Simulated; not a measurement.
Cm I, 96 electrons, occupied as [Rn] 5f8 6d1 7s1 (not the ground configuration).

Calculated with a radial shooting solver on a logarithmic mesh with Libxc functionals: scalar-relativistic Kohn-Sham, BLYP, spin-polarised, spherical densities, point nucleus; open shells are filled with parallel spins first (spin-orbit coupling, left out, can overturn this in heavy ions).

Energy parts (Ry):
| part | energy |
|---|---|
| total | -62454.4205 |
| kinetic | 75037.5240 |
| electron-nucleus | -159571.0561 |
| Hartree | 23102.7372 |
| exchange-correlation | -1023.6256 |

Orbitals (lengths in bohr, moments of r in powers of bohr; <r^-3> diverges for s and p1/2):
\begin{tabular}{lrrrr}
orbital & occ. & eigenvalue (Ry) & <r^-3> & <r> \\ \hline
1s up & 1 & -9480.630 & - & 0.01277 \\
1s down & 1 & -9480.630 & - & 0.01277 \\
2s up & 1 & -1801.911 & - & 0.05362 \\
2s down & 1 & -1801.909 & - & 0.05362 \\
2p up & 3 & -1471.505 & 57130 & 0.05065 \\
2p down & 3 & -1471.503 & 57130 & 0.05065 \\
3s up & 1 & -461.0182 & - & 0.1385 \\
3s down & 1 & -460.9692 & - & 0.1385 \\
3p up & 3 & -370.3248 & 14090 & 0.1439 \\
3p down & 3 & -370.2731 & 14100 & 0.1439 \\
3d up & 5 & -297.2475 & 1502 & 0.1312 \\
3d down & 5 & -297.2067 & 1502 & 0.1312 \\
4s up & 1 & -120.2439 & - & 0.2986 \\
4s down & 1 & -120.2113 & - & 0.2986 \\
4p up & 3 & -90.70007 & 3791 & 0.3238 \\
4p down & 3 & -90.67287 & 3790 & 0.3238 \\
4d up & 5 & -62.91646 & 371.4 & 0.3351 \\
4d down & 5 & -62.88627 & 371.3 & 0.3351 \\
4f up & 7 & -34.11959 & 84.53 & 0.3276 \\
4f down & 7 & -34.07195 & 84.52 & 0.3275 \\
5s up & 1 & -27.13112 & - & 0.6134 \\
5s down & 1 & -26.97541 & - & 0.6121 \\
5p up & 3 & -17.82966 & 938.6 & 0.6936 \\
5p down & 3 & -17.62789 & 946.5 & 0.6918 \\
5d up & 5 & -8.56731 & 76.08 & 0.8072 \\
5d down & 5 & -8.32636 & 76.84 & 0.8051 \\
5f up & 7 & -0.25046 & 8.006 & 1.293 \\
5f down & 1 & -0.01697 & 7.589 & 1.397 \\
6s up & 1 & -3.89201 & - & 1.352 \\
6s down & 1 & -3.66148 & - & 1.363 \\
6p up & 3 & -1.71929 & 142.3 & 1.712 \\
6p down & 3 & -1.54214 & 135.4 & 1.740 \\
6d up & 1 & -0.07972 & 2.779 & 3.816 \\
7s up & 1 & -0.29484 & - & 3.998 \\
7s down & 0 & -0.22235 & - & 4.198 \\
\end{tabular}

The highest occupied level is 5f down at -0.231 eV. The configuration is held as typed, so some empty levels lie below it. Spin moment in Bohr magnetons: 8.

Run on one thread of a shared host, so times are rough (Arm Neoverse N1): 0.64 s of CPU time, 0.64 s wall, 18 iterations on 2728 mesh points.
